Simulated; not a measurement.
Reaction (cleavage of the Si–Ge bond): `C[SiH2][GeH2][F]` + `C[SeH]` → `C[SiH2][Se]C` + `[F][GeH3]`

Program: an electronic-structure code. Geometries: PBE0-D4/def2-TZVP. ΔE: electronic, gas phase. CCSD(T)/CBS adds triple-zeta CCSD(T) − MP2 to the extrapolated MP2 energy (def2 sets, frozen cores). For Ge, Se outer-core shells are correlated without core-valence functions, which leaves a few kJ/mol of doubt a bond. Scalar relativity is left out up to krypton. One conformer a species, not always the lowest.

```tsv
species	MP2/def2-SVP energy (Eh)
`C[SiH2][GeH2][F]`	-2505.92076
`C[SeH]`	-2440.09544
`C[SiH2][Se]C`	-2769.38402
`[F][GeH3]`	-2176.65335
```

(1) Work out ΔE.

Largest T1 diagnostic among the species: 0.012.

Answers

(1) ΔE = (-2769.38402) + (-2176.65335) − (-2505.92076) − (-2440.09544) = -0.02117 Eh = -13.3 kcal/mol. CCSD(T)/CBS gives -12.2 kcal/mol.

The D4 term adds −1.1 kcal/mol with B3LYP and −0.6 kcal/mol with PBE0; it sums over pairs of atoms, weighted by their polarisabilities, and B3LYP, whose exchange is more repulsive, gets the larger term. From PBE to PBE0 (25 % exact exchange), in def2-TZVPP and without D4, ΔE moves by −1.1 kcal/mol. At CCSD(T), def2-SVP lies +1.0 kcal/mol from the extrapolated value and def2-TZVPP +0.6 kcal/mol.

B3LYP here is the variant with VWN-RPA as its local correlation; programs differ in this.

Wall-clock times of runs on species here (5 to 12 atoms): PBE0-D4/def2-TZVPP single point (4 runs), 1.5 to 2.8 s each; PBE0-D4/def2-TZVP vibrational analysis (4 runs), 36 s to 2.4 min each. They ran on 2 to 4 threads of Arm Neoverse V2 (where recorded). Some hosts were shared with other jobs. The program was a development build.
